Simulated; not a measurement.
Sg2+, 104 electrons, occupied as [Rn] 5f14 6d3.5 7s0.5 (fractional occupations, a model configuration). All-electron calculation, Dirac Kohn-Sham, PBE, spin-unpolarised, spherical densities, finite nucleus; open shells fill j = l - 1/2 first; Fermi nuclear charge, rms radius 5.97 fm (estimated from 0.836 A^(1/3) + 0.57 fm). Program: a radial shooting solver on a logarithmic mesh with Libxc functionals.

Radial electron density D(r) = 4 pi r^2 rho(r):

r (bohr)   D(r) (e/bohr)
0.0005521          26.16
0.0007543          37.88
0.00103            53.69
0.001408           74.21
0.001923           99.33
0.002627           127.5
0.003589           155.0
0.004904           175.4
0.006699           182.1
0.009079           173.3
0.0124             158.3
0.01695            158.0
0.02315            184.4
0.03163            211.2
0.04321            198.2
0.05903            174.4
0.08064            200.1
0.1102             204.6
0.1493             150.6
0.204              156.7
0.2787             143.0
0.3807             73.72
0.5201             63.04
0.7105             50.60
0.9707             28.45
1.326              14.60
1.812              5.965
2.455              2.054
3.354             0.5387
4.582            0.07544
6.26            0.003485

D(r) has 5 maxima, at r = 0.00649, 0.0337, 0.0969, 0.232, 0.528 bohr, and minima at 0.0147, 0.0595, 0.168, 0.465 bohr, inside which lie 2.18, 10.68, 30.42, 63.69 electrons.

Time and hardware: the calculation behind this took 0.2 s (wall time) on one thread (processor not recorded).
